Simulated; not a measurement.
def2 core potentials replace the inner electrons of Sn.

Species: adamantane-like cage (HSn)3(vinylSn)S6 (charge 0, multiplicity 1).

Level of theory: PBE0-D3(BJ)/def2-SVP. No frequencies were computed at this level.

Input:
```yaml
crystal:
  periodic: [false, false, false]
  atoms:
    - { symbol: Sn, position_ang: [0.789366, 0.828352, 0.472015] }
    - { symbol: Sn, position_ang: [0.823274, -2.185318, -2.061327] }
    - { symbol: Sn, position_ang: [-1.968692, 0.483194, -2.31918] }
    - { symbol: Sn, position_ang: [-1.931654, -1.996656, 0.650184] }
    - { symbol: S, position_ang: [2.257878, -0.696713, -0.790886] }
    - { symbol: S, position_ang: [-0.620685, 2.094762, -1.104313] }
    - { symbol: S, position_ang: [-0.648071, -0.456398, 2.010632] }
    - { symbol: S, position_ang: [-3.43026, -0.796773, -0.848415] }
    - { symbol: S, position_ang: [-0.517323, -3.563535, -0.568093] }
    - { symbol: S, position_ang: [-0.567509, -0.986176, -3.664578] }
    - { symbol: H, position_ang: [1.83046, -3.237172, -2.977696] }
    - { symbol: H, position_ang: [-2.991377, 1.363024, -3.386726] }
    - { symbol: H, position_ang: [-2.900939, -2.938864, 1.713935] }
    - { symbol: C, position_ang: [1.985717, 2.197166, 1.689727] }
    - { symbol: C, position_ang: [1.769805, 2.343185, 2.974699] }
    - { symbol: H, position_ang: [2.748224, 2.724981, 1.141605] }
    - { symbol: H, position_ang: [1.00409, 1.799192, 3.503777] }
    - { symbol: H, position_ang: [2.367695, 3.02375, 3.564739] }
basis:
  gaussian: { orbitals: def2-svp }
hamiltonian:
  xc: pbe0
  dispersion: d3bj
relax:
  max_steps: 150
```

Output:

```
Functional definition: PBE0
3150 factors; integrals over basis functions are off by at most 2.5e-4 eV
mean field evaluation 1: about -90463.8034 eV, gradient 5.2e1 eV
mean field evaluation 2: about -90456.1086 eV, gradient 7.3e1 eV
mean field evaluation 4: about -90471.4219 eV, gradient 3.1e0 eV
mean field evaluation 8: about -90471.5626 eV, gradient 2.2e-1 eV
mean field evaluation 16: about -90471.5627 eV, gradient 5.2e-5 eV
mean field -90471.56270114 eV, -3324.7686054391 hartree, gradient 5.2e-5 eV, S^2 0.000000; 0 other end points of the search recorded, 0 dependent functions left out
reference -90471.56275170 eV, -3324.7686072974 hartree; 101, 101 occupied and 169, 169 virtual orbitals, 3150 factors
relax step   1: F+E_penalty+E_count = -90472.77685823 eV  Δ(F+E_penalty+E_count) = +0.000e0 eV  max|allowed force component| = 1.583e0 eV/Å  Δτ_max = 0.0000 Å  (30 SCF iters, accepted)
these checks for a lower state are left out or cut short: starts, cluster_reference, orbital_swaps, neighbouring_geometries, increment
3150 factors; integrals over basis functions are off by at most 2.4e-4 eV
mean field -90471.53315341 eV, -3324.7675195802 hartree, gradient 2.2e-5 eV, S^2 0.000000; 0 other end points of the search recorded, 0 dependent functions left out
reference -90471.53320244 eV, -3324.7675213818 hartree; 101, 101 occupied and 169, 169 virtual orbitals, 3150 factors
relax step   2: F+E_penalty+E_count = -90472.78983401 eV  Δ(F+E_penalty+E_count) = -1.298e-2 eV  max|allowed force component| = 5.432e-1 eV/Å  Δτ_max = 0.1916 Å  (31 SCF iters, accepted)
these checks for a lower state are left out or cut short: starts, cluster_reference, orbital_swaps, neighbouring_geometries, increment
3150 factors; integrals over basis functions are off by at most 2.5e-4 eV
mean field evaluation 32: about -90471.6978 eV, gradient 2.7e-5 eV
mean field -90471.69780387 eV, -3324.7735703729 hartree, gradient 2.7e-5 eV, S^2 0.000000; 0 other end points of the search recorded, 0 dependent functions left out
reference -90471.69785377 eV, -3324.7735722068 hartree; 101, 101 occupied and 169, 169 virtual orbitals, 3150 factors
relax step   3: F+E_penalty+E_count = -90472.93833292 eV  Δ(F+E_penalty+E_count) = -1.485e-1 eV  max|allowed force component| = 2.193e-1 eV/Å  Δτ_max = 0.0857 Å  (31 SCF iters, accepted)
these checks for a lower state are left out or cut short: starts, cluster_reference, orbital_swaps, neighbouring_geometries, increment
3150 factors; integrals over basis functions are off by at most 2.5e-4 eV
mean field -90471.69619219 eV, -3324.7735111447 hartree, gradient 1.7e-5 eV, S^2 0.000000; 0 other end points of the search recorded, 0 dependent functions left out
reference -90471.69624205 eV, -3324.7735129771 hartree; 101, 101 occupied and 169, 169 virtual orbitals, 3150 factors
relax step   4: F+E_penalty+E_count = -90472.93796340 eV  Δ(F+E_penalty+E_count) = +3.695e-4 eV  max|allowed force component| = 3.381e-1 eV/Å  Δτ_max = 0.0444 Å  (32 SCF iters, rejected (line search))
these checks for a lower state are left out or cut short: starts, cluster_reference, orbital_swaps, neighbouring_geometries, increment
3150 factors; integrals over basis functions are off by at most 2.5e-4 eV
mean field -90471.70174383 eV, -3324.7737151639 hartree, gradient 1.6e-5 eV, S^2 0.000000; 0 other end points of the search recorded, 0 dependent functions left out
reference -90471.70179376 eV, -3324.7737169987 hartree; 101, 101 occupied and 169, 169 virtual orbitals, 3150 factors
relax step   5: F+E_penalty+E_count = -90472.94337868 eV  Δ(F+E_penalty+E_count) = -5.046e-3 eV  max|allowed force component| = 9.663e-2 eV/Å  Δτ_max = 0.0220 Å  (32 SCF iters, accepted)
these checks for a lower state are left out or cut short: starts, cluster_reference, orbital_swaps, neighbouring_geometries, increment
3150 factors; integrals over basis functions are off by at most 2.5e-4 eV
mean field -90471.70314763 eV, -3324.7737667524 hartree, gradient 1.6e-5 eV, S^2 0.000000; 0 other end points of the search recorded, 0 dependent functions left out
reference -90471.70319757 eV, -3324.7737685878 hartree; 101, 101 occupied and 169, 169 virtual orbitals, 3150 factors
relax step   6: F+E_penalty+E_count = -90472.94558085 eV  Δ(F+E_penalty+E_count) = -2.202e-3 eV  max|allowed force component| = 1.412e-2 eV/Å  Δτ_max = 0.0428 Å  (33 SCF iters, accepted)
these checks for a lower state are left out or cut short: starts, cluster_reference, orbital_swaps, neighbouring_geometries, increment
3150 factors; integrals over basis functions are off by at most 2.5e-4 eV
mean field -90471.70345031 eV, -3324.7737778756 hartree, gradient 1.6e-5 eV, S^2 0.000000; 0 other end points of the search recorded, 0 dependent functions left out
reference -90471.70350025 eV, -3324.7737797112 hartree; 101, 101 occupied and 169, 169 virtual orbitals, 3150 factors
relax step   7: F+E_penalty+E_count = -90472.94590268 eV  Δ(F+E_penalty+E_count) = -3.218e-4 eV  max|allowed force component| = 5.282e-3 eV/Å  Δτ_max = 0.0309 Å  (33 SCF iters, accepted)
these checks for a lower state are left out or cut short: starts, cluster_reference, orbital_swaps, neighbouring_geometries, increment
3150 factors; integrals over basis functions are off by at most 2.5e-4 eV
mean field evaluation 64: about -90471.7036 eV, gradient 2.0e-4 eV
mean field -90471.70362533 eV, -3324.7737843076 hartree, gradient 1.6e-5 eV, S^2 0.000000; 0 other end points of the search recorded, 0 dependent functions left out
reference -90471.70367528 eV, -3324.7737861434 hartree; 101, 101 occupied and 169, 169 virtual orbitals, 3150 factors
relax step   8: F+E_penalty+E_count = -90472.94608032 eV  Δ(F+E_penalty+E_count) = -1.776e-4 eV  max|allowed force component| = 1.569e-2 eV/Å  Δτ_max = 0.0427 Å  (33 SCF iters, accepted)
these checks for a lower state are left out or cut short: starts, cluster_reference, orbital_swaps, neighbouring_geometries, increment
3150 factors; integrals over basis functions are off by at most 2.5e-4 eV
mean field -90471.70363621 eV, -3324.7737847076 hartree, gradient 1.6e-5 eV, S^2 0.000000; 0 other end points of the search recorded, 0 dependent functions left out
reference -90471.70368616 eV, -3324.7737865432 hartree; 101, 101 occupied and 169, 169 virtual orbitals, 3150 factors
relax step   9: F+E_penalty+E_count = -90472.94616164 eV  Δ(F+E_penalty+E_count) = -8.133e-5 eV  max|allowed force component| = 4.161e-2 eV/Å  Δτ_max = 0.0240 Å  (33 SCF iters, accepted)
these checks for a lower state are left out or cut short: starts, cluster_reference, orbital_swaps, neighbouring_geometries, increment
3150 factors; integrals over basis functions are off by at most 2.5e-4 eV
mean field -90471.70380893 eV, -3324.7737910547 hartree, gradient 1.6e-5 eV, S^2 0.000000; 0 other end points of the search recorded, 0 dependent functions left out
reference -90471.70385888 eV, -3324.7737928905 hartree; 101, 101 occupied and 169, 169 virtual orbitals, 3150 factors
relax step  10: F+E_penalty+E_count = -90472.94624602 eV  Δ(F+E_penalty+E_count) = -8.437e-5 eV  max|allowed force component| = 2.881e-2 eV/Å  Δτ_max = 0.0315 Å  (32 SCF iters, accepted)
these checks for a lower state are left out or cut short: starts, cluster_reference, orbital_swaps, neighbouring_geometries, increment
3150 factors; integrals over basis functions are off by at most 2.5e-4 eV
mean field -90471.70338432 eV, -3324.7737754508 hartree, gradient 1.6e-5 eV, S^2 0.000000; 0 other end points of the search recorded, 0 dependent functions left out
reference -90471.70343425 eV, -3324.7737772856 hartree; 101, 101 occupied and 169, 169 virtual orbitals, 3150 factors
relax step  11: F+E_penalty+E_count = -90472.94608195 eV  Δ(F+E_penalty+E_count) = +1.641e-4 eV  max|allowed force component| = 3.560e-2 eV/Å  Δτ_max = 0.0180 Å  (33 SCF iters, rejected (line search))
these checks for a lower state are left out or cut short: starts, cluster_reference, orbital_swaps, neighbouring_geometries, increment
3150 factors; integrals over basis functions are off by at most 2.5e-4 eV
mean field -90471.70384651 eV, -3324.7737924358 hartree, gradient 1.9e-5 eV, S^2 0.000000; 0 other end points of the search recorded, 0 dependent functions left out
reference -90471.70389646 eV, -3324.7737942714 hartree; 101, 101 occupied and 169, 169 virtual orbitals, 3150 factors
relax step  12: F+E_penalty+E_count = -90472.94631967 eV  Δ(F+E_penalty+E_count) = -7.365e-5 eV  max|allowed force component| = 1.881e-2 eV/Å  Δτ_max = 0.0088 Å  (25 SCF iters, accepted)
these checks for a lower state are left out or cut short: starts, cluster_reference, orbital_swaps, neighbouring_geometries, increment
3150 factors; integrals over basis functions are off by at most 2.5e-4 eV
mean field evaluation 96: about -90471.7029 eV, gradient 4.5e-1 eV
mean field -90471.70382645 eV, -3324.7737916987 hartree, gradient 1.2e-5 eV, S^2 0.000000; 0 other end points of the search recorded, 0 dependent functions left out
reference -90471.70387639 eV, -3324.7737935339 hartree; 101, 101 occupied and 169, 169 virtual orbitals, 3150 factors
relax step  13: F+E_penalty+E_count = -90472.94634598 eV  Δ(F+E_penalty+E_count) = -2.631e-5 eV  max|allowed force component| = 1.873e-2 eV/Å  Δτ_max = 0.0138 Å  (25 SCF iters, accepted)
these checks for a lower state are left out or cut short: starts, cluster_reference, orbital_swaps, neighbouring_geometries, increment
3150 factors; integrals over basis functions are off by at most 2.5e-4 eV
mean field -90471.70387640 eV, -3324.7737935342 hartree, gradient 9.8e-6 eV, S^2 0.000000; 0 other end points of the search recorded, 0 dependent functions left out
reference -90471.70392634 eV, -3324.7737953694 hartree; 101, 101 occupied and 169, 169 virtual orbitals, 3150 factors
relax step  14: F+E_penalty+E_count = -90472.94637190 eV  Δ(F+E_penalty+E_count) = -2.592e-5 eV  max|allowed force component| = 7.166e-3 eV/Å  Δτ_max = 0.0063 Å  (25 SCF iters, accepted)
3150 factors; integrals over basis functions are off by at most 2.5e-4 eV
mean field -90471.70387640 eV, -3324.7737935342 hartree, gradient 9.8e-6 eV, S^2 0.000000; 1 other end points of the search recorded, 0 dependent functions left out
reference -90471.70392634 eV, -3324.7737953694 hartree; 101, 101 occupied and 169, 169 virtual orbitals, 3150 factors
Total energy: -90472.94642184 eV, -3324.8194562369 hartree
Atom 0 at     0.727957     0.811160     0.430738 Å, force    -0.000248     0.001346     0.002960 eV/Å
Atom 1 at     0.823997    -2.133734    -1.993809 Å, force     0.001605    -0.001481     0.000320 eV/Å
Atom 2 at    -1.921869     0.477172    -2.295130 Å, force    -0.001303     0.000277    -0.001596 eV/Å
Atom 3 at    -1.902965    -1.928959     0.655442 Å, force     0.000033     0.000656     0.002989 eV/Å
Atom 4 at     2.261441    -0.626829    -0.772017 Å, force    -0.000585     0.000053    -0.001950 eV/Å
Atom 5 at    -0.625508     2.120680    -1.092412 Å, force    -0.001014     0.000313     0.000502 eV/Å
Atom 6 at    -0.615918    -0.414167     2.029336 Å, force    -0.000371    -0.002121    -0.002708 eV/Å
Atom 7 at    -3.402737    -0.759046    -0.835789 Å, force     0.000853     0.000882    -0.000766 eV/Å
Atom 8 at    -0.505229    -3.513933    -0.517584 Å, force     0.000321     0.001106    -0.000291 eV/Å
Atom 9 at    -0.536526    -0.986899    -3.630815 Å, force    -0.000359    -0.000382     0.000859 eV/Å
Atom 10 at     1.838891    -3.194111    -2.862965 Å, force     0.000254    -0.000173     0.000271 eV/Å
Atom 11 at    -2.919611     1.330345    -3.384359 Å, force     0.000096    -0.000075    -0.000575 eV/Å
Atom 12 at    -2.881354    -2.835846     1.718363 Å, force    -0.000359     0.000041    -0.000089 eV/Å
Atom 13 at     1.881706     2.161241     1.589186 Å, force     0.007166     0.006964    -0.000464 eV/Å
Atom 14 at     1.764573     2.207941     2.916898 Å, force    -0.005431    -0.005832     0.000382 eV/Å
Atom 15 at     2.577778     2.820179     1.057937 Å, force    -0.005000    -0.005158     0.002501 eV/Å
Atom 16 at     1.075312     1.559071     3.469708 Å, force     0.004172     0.003312    -0.001875 eV/Å
Atom 17 at     2.360059     2.905737     3.517371 Å, force     0.000168     0.000272    -0.000470 eV/Å
Dipole moment:     0.143207     0.174794     0.199897 e Å
```

Cost: roughly 20 core-minutes.
